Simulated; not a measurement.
`C[O][In]([Cl])[Cl]` + CH₃SH → `C[S][In]([Cl])[Cl]` + CH₃OH at 500 K and 1 bar (ligand exchange at the In–O bond).

Program: an electronic-structure code. Geometries: PBE0-D4/def2-TZVP. ΔE: electronic, gas phase. CCSD(T)/CBS adds triple-zeta CCSD(T) − MP2 to the extrapolated MP2 energy (def2 sets, frozen cores). This one scheme is used for every species. def2 core potentials past Kr. For In outer-core shells are correlated without core-valence functions, which leaves a few kJ/mol of doubt a bond. One conformer a species, not always the lowest.

| species | CCSD(T)/CBS energy (Eh) | H − E (kJ/mol) | S (J/(mol·K)) |
| --- | --- | --- | --- |
| `C[O][In]([Cl])[Cl]` | -1224.50245 | 160.5 | 460.6 |
| CH₃SH | -438.22835 | 145.1 | 283.7 |
| `C[S][In]([Cl])[Cl]` | -1547.13996 | 157.0 | 472.7 |
| CH₃OH | -115.61712 | 157.0 | 265.4 |

H − E and S are ideal-gas, rigid-rotor, harmonic terms from PBE0-D4/def2-TZVP, for one conformer and one mirror image of each species. 1 Eh = 2625.50 kJ/mol, R = 8.31446 J/(mol·K).

By hand: ΔE, ΔH, ΔS and ΔG.

ΔE = (-1547.13996) + (-115.61712) − (-1224.50245) − (-438.22835) = -0.02628 Eh = -69.0 kJ/mol. Δ(H − E) = 157.0 + 157.0 − 160.5 − 145.1 = 8.4, so ΔH = -60.6 kJ/mol. ΔS = 472.7 + 265.4 − 460.6 − 283.7 = -6.2 J/(mol·K). ΔG = -60.6 − 500 × (-6.2)/1000 = -57.5 kJ/mol.

By hand: the equilibrium constant, and the temperature at which ΔG would vanish if ΔH and ΔS stayed fixed.

log₁₀ K = −ΔG/(RT ln 10) = 6.0. ΔG = 0 at ΔH/ΔS = 9774 K, far beyond where these terms or the molecules hold.

The number of gas molecules stays the same, so ΔS is small and ΔH decides. A doubt of 5 kJ/mol in ΔE shifts log₁₀ K by 0.5 here. Other conformers and mirror images would add mixing entropy, several J/(mol·K) or more a flexible species. Modes under 60 cm⁻¹, often nearly free rotors, make the harmonic entropy too high. These are equilibria of isolated gas molecules and say nothing of rates. Largest T1 diagnostic: 0.015 (customary marks: 0.02 for closed shells, 0.045 for open ones).

Wall-clock times of runs on species here (6 to 8 atoms): PBE0-D4/def2-TZVP relaxation (4 runs), 2.7 to 99 s each; PBE0-D4/def2-TZVP vibrational analysis (4 runs), 7.5 s to 2.8 min each. They ran on 2 to 4 threads of various Arm Neoverse and Intel Xeon processors (where recorded). Some hosts were shared, and the program was a development build.
